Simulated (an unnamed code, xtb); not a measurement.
C2H7GaO3: which of two structures lies lower

Structure X: `CC[O][Ga]([OH])[OH]`, a singlet. Structure Y: a singlet given by its coordinates. Both are isolated molecules in the gas phase, relaxed with PBE0-D4/def2-SVP; the shapes shown needn't be the lowest conformers.

X (Å):

| atom | x (Å) | y (Å) | z (Å) |
| --- | --- | --- | --- |
| C | -1.7705 | 0.0187 | 0.0872 |
| C | -0.3685 | -0.0120 | 0.6663 |
| Ga | 1.0148 | -0.1256 | -1.7723 |
| O | 0.5795 | 0.5699 | -0.1880 |
| O | 0.4506 | -1.7244 | -2.2950 |
| O | 2.0420 | 0.8233 | -2.8515 |
| H | -2.0681 | 1.0524 | -0.1454 |
| H | -2.5062 | -0.4043 | 0.7889 |
| H | -1.8220 | -0.5663 | -0.8473 |
| H | -0.3472 | 0.5506 | 1.6165 |
| H | -0.0961 | -1.0564 | 0.9249 |
| H | -0.0605 | -2.1900 | -1.6257 |
| H | 2.2740 | 1.6797 | -2.4769 |

Y (Å):

| atom | x (Å) | y (Å) | z (Å) |
| --- | --- | --- | --- |
| C | 0.4659 | 0.6580 | 0.4498 |
| C | 0.2089 | -0.7942 | 0.0929 |
| Ga | -1.7440 | -0.5717 | -0.1887 |
| O | -0.6702 | 1.3802 | -0.0841 |
| O | -2.6914 | -0.7130 | -1.7060 |
| O | -2.7893 | -0.4711 | 1.2653 |
| H | -0.9099 | 2.1324 | 0.4700 |
| H | 0.5066 | 0.7970 | 1.5420 |
| H | 1.3856 | 1.0789 | 0.0101 |
| H | 0.7417 | -1.1096 | -0.8157 |
| H | 0.4571 | -1.4893 | 0.9062 |
| H | -2.1604 | -0.8033 | -2.5021 |
| H | -3.7262 | -0.4879 | 1.0469 |

Close contacts (Å): C1–C2 1.52, C1–O4 1.45, C2–Ga3 1.99, Ga3–O4 2.23, Ga3–O5 1.79, Ga3–O6 1.79, C1–H8 1.10, C1–H9 1.10, C2–H10 1.10, C2–H11 1.10, O4–H7 0.96, O5–H12 0.96, O6–H13 0.96.

Q: Estimate E(Y) − E(X) at the level CCSD(T)/def2-SVP + ΔMP2/def2-TZVPP.

A: Calculated at CCSD(T)/def2-SVP + ΔMP2/def2-TZVPP: E(Y) − E(X) = +0.326 eV, so structure X lies lower.

Level by level:

| level | geometry | E(Y) − E(X) (eV) | departure from the last row (eV) | job, with rough time for the two |
| --- | --- | --- | --- | --- |
| PBE0-D4/def2-SVP | PBE0-D4/def2-SVP | +0.286 | −0.041 | optimisation, 89 s |
| HF/def2-SVP | PBE0-D4/def2-SVP | +0.457 | +0.131 | part of the CCSD(T) run |
| MP2/def2-SVP | PBE0-D4/def2-SVP | +0.407 | +0.080 | part of the CCSD(T) run |
| CCSD(T)/def2-SVP | PBE0-D4/def2-SVP | +0.407 | +0.081 | single point |
| CCSD(T)/def2-SVP + ΔMP2/def2-TZVPP | PBE0-D4/def2-SVP | +0.326 |  | single point, 2.2 min |

The levels shown agree on the order. The largest departure from CCSD(T)/def2-SVP + ΔMP2/def2-TZVPP is that of HF/def2-SVP, 0.131 eV. Levels run at GFN2-xTB geometries aren't shown. The last row adds to CCSD(T) the change of the MP2 difference between the two basis sets, here −0.081 eV.

With thermal terms from frequencies at re-optimised GFN2-xTB minima (ideal gas, soft modes damped towards free rotors, one conformer each, 298.15 K, 1 atm): the zero-point term adds −0.014 eV; ΔH is +0.307 and ΔG +0.334 eV.

The correlated steps freeze 14 core orbitals; the filled d shell of Ga is correlated, in a basis made for valence electrons. Run with the unnamed code, xtb 6.7.1; the last row on 2 threads of Arm Neoverse V2 on a shared host.

Wall times with 13 atoms in the input: unnamed code (10 runs), 0.32 to 54 s each. They ran on 2 threads of Arm Neoverse V2. Each time covers all that its run computed. The machines were shared, so the times are rough. The unnamed code was a development build.
